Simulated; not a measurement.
Computed with an electronic-structure code on PBE0-D4/def2-TZVP structures; ΔE is electronic, products minus reactants. CCSD(T)/CBS is the MP2 limit (def2-TZVPP, def2-QZVPP) plus CCSD(T) − MP2 in def2-TZVPP, frozen cores. DFT in def2-TZVPP. B3LYP here is the variant with VWN-RPA as its local correlation; programs differ in this. Elements past krypton have def2 core potentials. For In outer-core shells are correlated without core-valence functions, which leaves a few kJ/mol of doubt a bond. One conformer a species, not always the lowest.

Consider the ligand exchange at the In–C bond: `C[C](C)(C)[In]([F])[Cl]` + `O=C/C=C\O` → `[F][In-]1([Cl])[O]C=CC=[O+]1` + `CC(C)C`.

```csv
species,B3LYP energy (Eh)
`C[C](C)(C)[In]([F])[Cl]`,-908.31682
`O=C/C=C\O`,-267.27111
`[F][In-]1([Cl])[O]C=CC=[O+]1`,-1017.11577
`CC(C)C`,-158.52490
```

Question: Work out ΔE.

Answer: ΔE = (-1017.11577) + (-158.52490) − (-908.31682) − (-267.27111) = -0.05274 Eh = -1.44 eV. CCSD(T)/CBS gives -1.49 eV.

Largest T1 diagnostic among the species: 0.018.

From PBE to PBE0 (25 % exact exchange), in def2-TZVPP and without D4, ΔE moves by −0.19 eV. In def2-TZVPP, CCSD(T) changes the Hartree–Fock value by +0.60 eV (the triples alone add +0.07 eV) and MP2 changes it by +0.71 eV. At CCSD(T), def2-SVP lies −0.20 eV from the extrapolated value and def2-TZVPP +0.00 eV.

Wall-clock times of runs on species here: PBE0-D4/def2-TZVP vibrational analysis (4 runs), 83 s to 2.5 min each. They ran on 2 to 4 threads of AMD EPYC 7R13 or Intel Xeon 6975P-C (where recorded), plus one NVIDIA H100 GPU for 2 of the runs. Some shared hosts and GPUs; development build.
